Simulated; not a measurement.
The cluster Ti₃C₃, relaxed as a triplet with UKS PBE0-D4/def2-SVP, starting from the PBE0-D4/def2-SVP geometry of the neutral singlet. Force threshold 0.02 eV/Å.

The charge 0 triplet is spin-contaminated (final ⟨S²⟩ up to 2.18, 2.00 for a pure state). The relaxation made no stability test and no search for a lower SCF solution. At PBE0-D4/def2-SVP a quintet of charge 0 lies 0.74 eV below the triplet, each at its own geometry. The structure comes from a short search, and lower isomers may exist.

Start:

```csv
atom,x (Å),y (Å),z (Å)
Ti1,-1.942,-0.199,0.018
Ti2,0.054,-0.084,-1.467
Ti3,1.388,0.884,0.493
C4,-0.149,-0.627,0.499
C5,-0.511,0.928,0.483
C6,1.161,-0.903,-0.027
```

```
        step  energy (eV)  largest force component (eV/Å)  SCF passes
           1  -72417.7597                           0.978         124
           2  -72417.8915                           0.431          61
           3  -72417.9521                           0.220          55
4 (rejected)  -72417.9307                           0.489          61
           5  -72417.9617                           0.079          52
           6  -72417.9622                           0.080          57
           7  -72417.9626                           0.010          43
```

Force components are those of the run's own axes.

End:

| atom | x (Å) | y (Å) | z (Å) |
| --- | --- | --- | --- |
| Ti1 | -1.928 | -0.241 | 0.042 |
| Ti2 | -0.070 | -0.133 | -1.470 |
| Ti3 | 1.396 | 0.834 | 0.701 |
| C4 | -0.108 | -0.591 | 0.509 |
| C5 | -0.469 | 0.996 | 0.324 |
| C6 | 1.179 | -0.866 | -0.107 |

By distances, no bond broke or formed. The bond that changes most is Ti2–Ti3, from 2.56 to 2.79 Å (atoms count from 1).

No frequencies were taken in this run, so the end may be a saddle point.

It took 70 s on 4 threads of Arm Neoverse V1 on a shared host, peak host memory 0.66 GiB.
